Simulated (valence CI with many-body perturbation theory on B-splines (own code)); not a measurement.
**E1 transitions of Hs103+**

Level of theory: valence CI with perturbative core correlation (CI+MBPT): three valence electrons over a frozen Dirac-Fock core [He], radial functions for each j: 11 s, 11 p, 9 d, 7 f, 5 g, 2 h, 1 i, with the one-electron correlation potential Σ1, the two-electron term Σ2, the three-electron term Σ3, Breit, model QED; selected CI, second order for the rest (own B-spline code, finite nucleus).

No measured spectrum was set against this ion. As an estimate, large intervals hold to a few tenths of a per cent, small ones and those within an open d or f shell to about a per cent.

Lines 1 to 50 of 275 in falling wavelength, among levels below 2910.1 Ry, chosen from the strongest by gf and those to the six lowest levels. Wavelengths and rates use the calculated energies. Electric multipoles are in the length gauge, E1 and E2 with the static RPA response of the core. Weak lines are less certain than strong ones. Lines between different terms over intervals too small for the method are left out, as are lines whose strength nearly cancels. The highest levels of a list are the least certain.

Levels are named by their leading jj configuration (3d3/2^4 stands for four electrons in 3d with j = 3/2), which in mixed levels can hold well under half, so a name can repeat and another be missing. Letters in brackets count levels of one name in rising energy.

```csv
λ vac (nm),Upper,Lower,A (s⁻¹),S (a.u.)
9.910,(2s 2p1/2 4f7/2) J=7/2 [b],(2s 2p1/2 4d5/2) J=5/2 [b],1.85e+10,7.09e-02
9.749,(2s 2p1/2 4f7/2) J=7/2 [a],(2s 2p1/2 4d5/2) J=5/2 [a],2.11e+10,7.72e-02
9.603,(2s 2p1/2 4f7/2) J=9/2,(2s 2p1/2 4d5/2) J=7/2,2.22e+10,9.71e-02
9.496,(2s^2 4f7/2) J=7/2,(2s^2 4d5/2) J=5/2,2.28e+10,7.71e-02
4.720,(2s 2p1/2 4f5/2) J=5/2 [b],(2s 2p1/2 4d3/2) J=3/2 [b],1.42e+11,4.41e-02
4.708,(2p1/2^2 4f5/2) J=5/2,(2p1/2^2 4d3/2) J=3/2,1.75e+11,5.41e-02
4.656,(2s 2p1/2 4f5/2) J=5/2 [a],(2s 2p1/2 4d3/2) J=3/2 [a],1.76e+11,5.27e-02
4.637,(2s^2 4f5/2) J=5/2,(2s^2 4d3/2) J=3/2,1.80e+11,5.33e-02
4.629,(2s 2p1/2 4f5/2) J=7/2,(2s 2p1/2 4d3/2) J=5/2,1.84e+11,7.22e-02
4.417,(2s 2p1/2 4d5/2) J=7/2,(2s 2p1/2 4p3/2) J=5/2,3.57e+11,1.21e-01
4.417,(2p1/2^2 4d5/2) J=5/2,(2p1/2^2 4p3/2) J=3/2,3.58e+11,9.13e-02
4.372,(2s 2p1/2 4d5/2) J=5/2 [a],(2s 2p1/2 4p3/2) J=3/2 [a],3.63e+11,8.99e-02
4.352,(2s 2p1/2 4d5/2) J=5/2 [b],(2s 2p1/2 4p3/2) J=3/2 [b],3.12e+11,7.62e-02
4.335,(2s^2 4d5/2) J=5/2,(2s^2 4p3/2) J=3/2,3.62e+11,8.72e-02
4.329,(2s 2p1/2 4d5/2) J=3/2,(2s 2p1/2 4p3/2) J=1/2,2.80e+11,4.48e-02
3.258,(2s 2p1/2 2p3/2) J=5/2,(2s^2 2p3/2) J=3/2,1.22e+10,1.25e-03
2.409,(2s 2p1/2^2) J=1/2,(2s^2 2p1/2) J=1/2,5.68e+10,7.83e-04
2.392,(2p1/2^2 2p3/2) J=3/2,(2s 2p1/2 2p3/2) J=3/2 [b],3.39e+10,9.17e-04
2.372,(2s 2p1/2 2p3/2) J=3/2 [b],(2s^2 2p3/2) J=3/2,2.23e+10,5.87e-04
2.349,(2s 2p1/2 2p3/2) J=1/2,(2s^2 2p3/2) J=3/2,3.22e+10,4.12e-04
1.878,(2p1/2^2 2p3/2) J=3/2,(2s 2p1/2 2p3/2) J=5/2,1.49e+11,1.95e-03
1.856,(2p1/2^2 3d5/2) J=5/2,(2p1/2^2 3p3/2) J=3/2,1.03e+12,1.95e-02
1.850,(2s 2p1/2 3d5/2) J=7/2,(2s 2p1/2 3p3/2) J=5/2,1.08e+12,2.71e-02
1.850,(2s 2p1/2 3d5/2) J=5/2 [a],(2s 2p1/2 3p3/2) J=3/2 [a],1.09e+12,2.04e-02
1.838,(2s 2p1/2 3d5/2) J=5/2 [b],(2s 2p1/2 3p3/2) J=3/2 [b],9.51e+11,1.75e-02
1.828,(2s 2p1/2 3d5/2) J=3/2,(2s 2p1/2 3p3/2) J=1/2,9.28e+11,1.12e-02
1.823,(2s^2 3d5/2) J=5/2,(2s^2 3p3/2) J=3/2,1.18e+12,2.11e-02
1.778,(2p1/2^2 2p3/2) J=3/2,(2s 2p1/2 2p3/2) J=3/2 [a],3.41e+10,3.78e-04
1.069,(2s 2p1/2 4d3/2) J=3/2 [b],(2s 2p1/2 4p1/2) J=1/2 [b],1.05e+13,2.54e-02
1.066,(2s 2p1/2 4d3/2) J=1/2,(2s 2p1/2 4p1/2) J=1/2 [b],1.60e+13,1.92e-02
1.055,(2s^2 4d3/2) J=3/2,(2s^2 4p1/2) J=1/2,1.95e+13,4.52e-02
1.054,(2p1/2^2 4d3/2) J=3/2,(2p1/2^2 4p1/2) J=1/2,1.96e+13,4.53e-02
1.052,(2s 2p1/2 4d3/2) J=3/2 [a],(2s 2p1/2 4p1/2) J=1/2 [a],1.92e+13,4.41e-02
1.051,(2s 2p1/2 4d3/2) J=5/2,(2s 2p1/2 4p1/2) J=3/2,1.96e+13,6.75e-02
1.045,(2s 2p1/2 4p3/2) J=3/2 [b],(2s 2p1/2 4s) J=1/2 [b],1.26e+13,2.83e-02
1.045,(2s 2p1/2 4d3/2) J=3/2 [b],(2s 2p1/2 4p1/2) J=3/2,8.89e+12,2.00e-02
1.044,(2s 2p1/2 4p3/2) J=1/2,(2s 2p1/2 4s) J=1/2 [b],1.96e+13,2.20e-02
1.043,(2p1/2^2 4p3/2) J=3/2,(2p1/2 2p3/2 3s) J=1/2,1.07e+13,2.40e-02
1.034,(2s 2p1/2 4p3/2) J=3/2 [a],(2s 2p1/2 4s) J=1/2 [a],2.28e+13,4.97e-02
1.033,(2s^2 4p3/2) J=3/2,(2s^2 4s) J=1/2,2.34e+13,5.10e-02
1.033,(2p1/2^2 4p3/2) J=3/2,(2p1/2^2 4s) J=1/2,1.23e+13,2.67e-02
1.031,(2s 2p1/2 4p3/2) J=5/2,(2s 2p1/2 4s) J=3/2,2.30e+13,7.48e-02
1.030,(2s 2p1/2 4p3/2) J=3/2 [b],(2s 2p1/2 4s) J=3/2,1.04e+13,2.24e-02
0.4465,(2s 2p1/2 3d3/2) J=3/2 [b],(2s 2p1/2 3p1/2) J=1/2 [b],3.46e+13,6.08e-03
0.4454,(2s 2p1/2 3d3/2) J=1/2,(2s 2p1/2 3p1/2) J=1/2 [b],4.74e+13,4.14e-03
0.4352,(2s^2 3d3/2) J=3/2,(2s^2 3p1/2) J=1/2,6.20e+13,1.01e-02
0.4349,(2p1/2^2 3d3/2) J=3/2,(2p1/2^2 3p1/2) J=1/2,6.51e+13,1.06e-02
0.4340,(2s 2p1/2 3p3/2) J=3/2 [b],(2s 2p1/2 3s) J=1/2 [b],4.73e+13,7.63e-03
0.4332,(2s 2p1/2 3p3/2) J=1/2,(2s 2p1/2 3s) J=1/2 [b],7.02e+13,5.63e-03
0.4330,(2s 2p1/2 3d3/2) J=3/2 [a],(2s 2p1/2 3p1/2) J=1/2 [a],6.20e+13,9.94e-03
```

Cost: the run behind this needed 2.7 min of wall time on one thread of Intel Xeon Platinum 8259CL (Skylake/Cascade Lake). The host was shared with other jobs, which can slow a run.
